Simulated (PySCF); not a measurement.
## Property card for phenylboronic acid (`OB(O)c1ccccc1`)

Phenylboronic acid, C₆H₇BO₂.
Geometry (PBE0-D3(BJ)/def2-TZVP, Å), atoms numbered from 1 in this order:
```
atom  x, y, z in Å
O1     2.5537   -1.1182   -0.8661
B2     1.9694   -0.0148   -0.3219
O3     2.7793    1.0406   -0.0003
C4     0.4231   -0.0229   -0.0899
C5    -0.2928   -1.2183   -0.1907
C6    -1.6611   -1.2550    0.0233
C7    -2.3453   -0.0887    0.3359
C8    -1.6571    1.1119    0.4329
C9    -0.2874    1.1373    0.2232
H10    3.5064   -1.0174   -0.9432
H11    2.3174    1.7621    0.4294
H12    0.2408   -2.1284   -0.4405
H13   -2.1980   -2.1936   -0.0554
H14   -3.4165   -0.1143    0.5013
H15   -2.1887    2.0264    0.6697
H16    0.2259    2.0933    0.2909
```

Some functional groups and rings: benzene ring and three-coordinate boron.

From PBE0-D3(BJ)/def2-TZVP geometry optimisation, gas phase (PySCF):

- Rotational constants A, B, C: 3.715, 1.130, 0.871 GHz

**B97-2/pcSseg-2 ground state and GIAO shieldings, non-relativistic (PySCF)**

- Dipole moment: 1.28 D
- HOMO energy: -7.14 eV
- LUMO energy: -0.91 eV
- HOMO–LUMO gap: 6.23 eV
- 13C chemical shifts (computed TMS as zero) by class: 140.9 (C5/C9), 138.2 (C7), 137.2 (C4), 134.5 (C6/C8) ppm
- 1H chemical shifts (computed TMS as zero) by class: 8.08 (H12/H16), 7.76 (H14), 7.68 (H13/H15), 4.30 (H10/H11) ppm
- Isotropic shieldings of nuclei other than C and H, by class: 73 (B2), 226 (O1/O3) ppm

Monoisotopic mass from the formula: 122.0539 u.

In atomic units the dipole is 0.50 e·bohr (1 au = 2.5417 D). The rotational constants make it an asymmetric top with κ = (2B − A − C)/(A − C) = -0.82, nearer the prolate limit (−1). With B = h/(8π²I), that is 505.379 GHz u Å² over I, the principal moments of inertia are 136.0, 447.1 and 580.1 u Å² (most abundant isotopes); the inertial defect Ic − Ia − Ib is -3.0 u Å² (zero for a rigid planar frame, negative otherwise).

One conformer (not necessarily the lowest) at the PBE0-D3(BJ)/def2-TZVP geometry, without solvent or vibrations. NMR classes are plain means over equivalent atoms (diastereotopic ones count apart unless rotation or inversion swaps them), as if these changed places fast; in this geometry the members of some classes differ.

For the NMR shielding job (B97-2/pcSseg-2), the run took 2.9 min wall, 5.7 min CPU on 2 threads, Intel Xeon at 2.50 GHz (x86_64) (shared host), and the process peaked at 2.7 GiB of memory.
